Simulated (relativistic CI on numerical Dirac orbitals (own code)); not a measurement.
Electric-dipole transitions in Ra⁴⁷⁺

Computed by Dirac-Coulomb-Breit CI, orbitals from a KLI potential per configuration, model QED (radiative potential, 1s self-energy scaled to tabulated hydrogen-like ionisation energies), unscaled Slater integrals (own radial code, finite nucleus).

CI space (outside the closed core [Ar] 3d10): 4s2.4p6.4d5, 4s2.4p6.4d4.4f, 4s2.4p5.4d6, 4s2.4p5.4d5.4f, 4s.4p6.4d6, 4s.4p6.4d5.4f, 4s2.4p6.4d4.5s, 4s2.4p6.4d3.4f.5s, 4s2.4p6.4d4.5p, 4s2.4p6.4d4.5d, 4s2.4p5.4d5.5s, 4p6.4d6.4f, 4s2.4p6.4d4.5f, 4s2.4p6.4d3.5s.5p, 4s.4p6.4d4.4f.5s, 4s2.4p6.4d4.5g, 4s2.4p6.4d4.6s, 4p6.4d7, 4p5.4d8, 4p5.4d7.4f, 4s2.4p6.4d3.5s2, 4s2.4p6.4d2.4f.5s2, 4s2.4p5.4d3.4f.5s2, 4s.4p6.4d3.4f.5s2. Double excitations out of closed p, d and f shells are left out; levels of such configurations are missing from the list, as are those of other unlisted configurations, and high levels can miss mixing partners. These lack a partner that the ground configuration has and come out too high: 4s2.4p5.4d5.5s.

| λ vac (nm) | Lower | Upper | A (s⁻¹) | gf | Branching (%) |
| --- | --- | --- | --- | --- | --- |
| 3.5397 | 4s2.4p6.4d5 6S_5/2 [2] | 4s2.4p6.4d4.4f 6P°_3/2 [294] | 2.33e+12 | 1.75e+00 | 61.2 |
| 3.5420 | 4s2.4p6.4d5 4G_7/2 [3] | 4s2.4p6.4d4.4f 2G°_9/2 [317] | 1.03e+12 | 1.94e+00 | 22.2 |
| 3.5463 | 4s2.4p6.4d5 6S_5/2 [2] | 4s2.4p6.4d4.4f 4D°_7/2 [292] | 1.79e+12 | 2.71e+00 | 51.7 |
| 3.5483 | 4s2.4p6.4d5 2D_5/2 [1] | 4s2.4p6.4d4.4f 2F°_5/2 [159] | 4.89e+12 | 5.54e+00 | 99.7 |
| 3.5507 | 4s2.4p6.4d5 2D_5/2 [1] | 4s2.4p6.4d4.4f 4G°_5/2 [156] | 1.22e+12 | 1.38e+00 | 98.8 |
| 3.5523 | 4s2.4p6.4d5 2H_11/2 [4] | 4s2.4p6.4d4.4f 2H°_11/2 [315] | 1.79e+12 | 4.07e+00 | 34.2 |
| 3.5595 | 4s2.4p6.4d5 4G_7/2 [3] | 4s2.4p6.4d4.4f 2F°_7/2 [307] | 2.02e+12 | 3.07e+00 | 39.5 |
| 3.5659 | 4s2.4p6.4d5 2D_5/2 [1] | 4s2.4p6.4d4.4f 2D°_3/2 [149] | 4.57e+12 | 3.48e+00 | 99.8 |
| 3.5757 | 4s2.4p6.4d5 2F_7/2 [8] | 4s2.4p6.4d4.4f 2G°_9/2 [332] | 4.55e+12 | 8.71e+00 | 83.8 |
| 3.5792 | 4s2.4p6.4d5 2D_5/2 [1] | 4s2.4p6.4d4.4f 2F°_7/2 [145] | 4.77e+12 | 7.32e+00 | 99.9 |
| 3.5792 | 4s2.4p6.4d5 2G_9/2 [6] | 4s2.4p6.4d4.4f 2G°_9/2 [317] | 2.66e+12 | 5.11e+00 | 57.1 |
| 3.5794 | 4s2.4p6.4d5 6S_5/2 [2] | 4s2.4p6.4d4.4f 6P°_5/2 [281] | 3.58e+12 | 4.13e+00 | 85.3 |
| 3.5806 | 4s2.4p6.4d5 2G_9/2 [6] | 4s2.4p6.4d4.4f 2H°_11/2 [315] | 3.45e+12 | 7.95e+00 | 65.7 |
| 3.5806 | 4s2.4p6.4d5 2D_5/2 [7] | 4s2.4p6.4d4.4f 2F°_5/2 [323] | 2.96e+12 | 3.42e+00 | 60.9 |
| 3.5842 | 4s2.4p6.4d5 2D_3/2 [10] | 4s2.4p6.4d4.4f 2F°_5/2 [365] | 4.51e+12 | 5.21e+00 | 91.5 |
| 3.5858 | 4s2.4p6.4d5 2H_11/2 [4] | 4s2.4p6.4d4.4f 2I°_13/2 [303] | 4.80e+12 | 1.29e+01 | 100.0 |
| 3.5918 | 4s2.4p6.4d5 4D_3/2 [5] | 4s2.4p6.4d4.4f 4F°_5/2 [302] | 2.71e+12 | 3.14e+00 | 59.5 |
| 3.5971 | 4s2.4p6.4d5 2G_9/2 [6] | 4s2.4p6.4d4.4f 2F°_7/2 [307] | 2.83e+12 | 4.38e+00 | 55.2 |
| 3.6081 | 4s2.4p6.4d5 2H_11/2 [4] | 4s2.4p6.4d4.4f 2H°_11/2 [296] | 2.70e+12 | 6.33e+00 | 70.1 |
| 3.6095 | 4s2.4p6.4d5 4G_7/2 [3] | 4s2.4p6.4d4.4f 4F°_9/2 [293] | 2.43e+12 | 4.74e+00 | 69.1 |

Terms are leading LS components. Brackets give the number of a level in order of energy, since labels repeat. The list gives strong lines, with weight on those to low levels, without lines whose two gauges differ by over a factor of 2.5, among the lowest 400 of 10805 levels, so that lines to higher ones, which can be the strongest, are missing. Levels whose partners in the same complex of configurations lie outside the list can be far off, and so can their lines. Rates are taken at the computed energies, electric ones in the length gauge.

At this charge energies of transitions that change n are usually good to better than 1 %, and those within a shell (Δn = 0) to a few per cent.

LS names give the leading component of a level, which can be under half, so a name can repeat, a term be missing and a line seem to break the LS rules.

The calculation behind this took 11 s of wall time on one thread of AMD EPYC 9R45 (Zen 5). The host was shared with other jobs.
